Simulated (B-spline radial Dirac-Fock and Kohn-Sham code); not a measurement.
**No²⁺: M5-N45N45 lines in intermediate coupling**

System: nobelium as No²⁺ in the configuration [Rn] 5f14.

Calculated with a radial finite-basis atomic code, using Dirac-Fock energy differences between relaxed states, corrected for Breit and QED terms. The two-hole levels come from diagonalising the Coulomb interaction among the jj configurations; intensities are independent-particle Coulomb rates. Kinetic energies are from the vacuum level. Correlation energy is missing from these numbers.

| kinetic energy (eV) | J | leading jj holes (weight) | leading LS term (weight) |
| --- | --- | --- | --- |
| 2376.1 | 0 | N4N4 (1.00) | ³P0 (0.54) |
| 2389.8 | 2 | N4N4 (1.00) | ³F2 (0.63) |
| 2458.3 | 4 | N4N5 (1.00) | ¹G4 (0.84) |
| 2459.2 | 1 | N4N5 (1.00) | ³P1 (1.00) |
| 2461.5 | 2 | N4N5 (1.00) | ³P2 (0.51) |
| 2467.0 | 3 | N4N5 (1.00) | ³F3 (1.00) |
| 2523.3 | 0 | N5N5 (1.00) | ¹S0 (0.54) |
| 2534.9 | 2 | N5N5 (1.00) | ¹D2 (0.48) |
| 2539.7 | 4 | N5N5 (1.00) | ³F4 (0.84) |

The intensity is shared as follows: 2539.7 eV 26.7 %, 2458.3 eV 21.4 %, 2534.9 eV 18.9 %, 2467.0 eV 10.4 %, 2461.5 eV 10.0 %, 2459.2 eV 6.4 %, 2523.3 eV 5.6 %, 2389.8 eV 0.5 %, 2376.1 eV 0.2 %.

The strongest line, by its leading LS label ³F4, lies at 2539.7 eV. The mean weight of the leading component is 1.00 in jj and 0.71 in LS coupling, so jj labels describe these levels better.
